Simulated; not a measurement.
The technetium ion Tc+, configuration [Kr] 4d5 5s1.

Method: scalar-relativistic Kohn-Sham, SCAN, spin-polarised, spherical densities, finite nucleus; open shells are filled with parallel spins first (spin-orbit coupling, left out, can overturn this in heavy ions); meta-GGA in the generalised Kohn-Sham scheme; Fermi nuclear charge, rms radius 4.4112 fm; computed with a radial shooting solver on a logarithmic mesh with Libxc functionals.

Energy parts (eV):
| part | energy |
|---|---|
| total | -116639.343 |
| kinetic | 120441.889 |
| electron-nucleus | -280784.934 |
| Hartree | 47217.172 |
| exchange-correlation | -3513.470 |

Orbitals (lengths in bohr, moments of r in powers of bohr; r(max) is where P^2 peaks):
orbital  occ.  eigenvalue (eV)   <1/r>     <r^2>   r(max)
1s up       1        -20919.96   44.70  0.001587  0.02228
1s down     1        -20919.94   44.70  0.001587  0.02228
2s up       1        -3004.713   10.10   0.02635   0.1260
2s down     1        -3003.949   10.10   0.02634   0.1260
2p up       3        -2686.640   9.792   0.02077   0.1009
2p down     3        -2686.040   9.794   0.02077   0.1009
3s up       1        -534.9177   3.492    0.1965   0.3716
3s down     1        -534.5819   3.490    0.1966   0.3718
3p up       3        -429.5116   3.317    0.2010   0.3654
3p down     3        -429.0893   3.316    0.2010   0.3656
3d up       5        -259.9313   3.081    0.1912   0.3120
3d down     5        -259.1759   3.081    0.1909   0.3123
4s up       1         -84.5300   1.276     1.282   0.9560
4s down     1         -80.3469   1.291     1.264   0.9467
4p up       3         -55.8034   1.139     1.585    1.029
4p down     3         -51.2290   1.154     1.555    1.018
4d up       5         -15.6865  0.8073     3.307    1.266
5s up       1         -12.5802  0.4326     9.744    2.575

The highest occupied level is 5s up at -12.580 eV. The spin density at the nucleus is 12.71 e/bohr^3 (1s 0.02, 2s -1.31, 3s 1.36, 4s -4.54, 5s 17.19).

Empty levels of this run are not shown, since the potential may be unsettled where no density lies.

Timing: the run behind this needed 0.28 s on one thread (processor not recorded).
